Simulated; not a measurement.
Results of a calculation; reference values are marked as such.
Charge is removed step by step from the 5s1/2 level of Hs, starting from [Rn] 5f14 6d6 7s2. Code: a radial shooting solver on a logarithmic mesh with Libxc functionals. Model: Dirac Kohn-Sham, BLYP, spin-unpolarised, spherical densities, finite nucleus; open shells fill j = l - 1/2 first; Fermi nuclear charge, rms radius 5.97 fm (estimated from 0.836 A^(1/3) + 0.57 fm).

\begin{tabular}{lrrr}
removed (e) & E - E(0) (eV) & eigenvalue (eV) & E minus straight line (eV) \\ \hline
0 & 0.000 & -632.41 & 0.000 \\
0.1 & 63.351 & -634.62 & -1.031 \\
0.2 & 126.92 & -636.85 & -1.840 \\
0.3 & 190.72 & -639.11 & -2.424 \\
0.4 & 254.75 & -641.40 & -2.781 \\
0.5 & 319.00 & -643.71 & -2.907 \\
0.6 & 383.49 & -646.05 & -2.801 \\
0.7 & 448.21 & -648.42 & -2.459 \\
0.8 & 513.18 & -650.81 & -1.880 \\
0.9 & 578.38 & -653.22 & -1.061 \\
1 & 643.82 & -655.65 & 0.000 \\
\end{tabular}

Removing the whole electron costs 643.82 eV by Delta-SCF, against 632.41 eV from minus the eigenvalue at the starting occupation. Slater's transition state (half an electron removed) gives 643.71 eV. Integrating minus the eigenvalue over the occupation (Janak's theorem) gives 643.82 eV. The mean slope of the eigenvalue, de/dn, is 23.2 eV per electron.

Timing: 11 timed runs behind this took 0.19 to 0.2 s of wall time each (median 0.19 s), on one thread (processor not recorded).
